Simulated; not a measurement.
Values are calculated unless marked as measured or tabulated.
Species: Es VIII. Configuration: [Rn] 5f6 (the NIST ground configuration). Code: a radial shooting solver on a logarithmic mesh with Libxc functionals. Model: non-relativistic Kohn-Sham, LDA (Slater exchange, Perdew-Wang correlation), spin-unpolarised, spherical densities, point nucleus; relativity is left out, which matters for an element this heavy.

Radial electron density D(r) = 4 pi r^2 rho(r):

```
   r/bohr * D(r) (the largest magnitude, 186, reaches the edge; | marks zero)
 0.001268 |  *
 0.001718 |    *
 0.002329 |        *
 0.003181 |             *
 0.004312 |                    *
 0.005844 |                           *
 0.007983 |                                  *
  0.01082 |                                     *
  0.01466 |                                    *
  0.01987 |                                   *
  0.02715 |                                       *
  0.03679 |                                                  *
  0.04987 |                                                      *
  0.06812 |                                                *
  0.09233 |                                                 *
   0.1251 |                                                     *
   0.1696 |                                        *
   0.2317 |                                      *
    0.314 |                                     *
   0.4255 |                  *
   0.5813 |              *
   0.7879 |          *
    1.068 |     *
    1.447 |  *
    1.977 |*
    2.679 *
    3.631 *
```

D(r) has 5 maxima, at r = 0.0115, 0.0472, 0.116, 0.270, 0.610 bohr, and minima at 0.0192, 0.0768, 0.201, 0.528 bohr, inside which lie 1.89, 11.40, 31.13, 62.38 electrons.

The run behind this took 0.13 s of wall time on one thread (processor not recorded).
